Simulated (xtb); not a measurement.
xtb input:

```bash
xtb mol.xyz --gfn 1 --opt tight --chrg 0 --uhf 1
```
mol.xyz:
```
3

S     -0.04999147    -0.01908382    -0.41466625
C     -0.07168400    -0.01278042     1.22690343
H      1.22996749     0.38202373    -0.72676059
```

### Question
What final total energy does it print?

### Answer
-6.14783 Eh (GFN1-xTB).
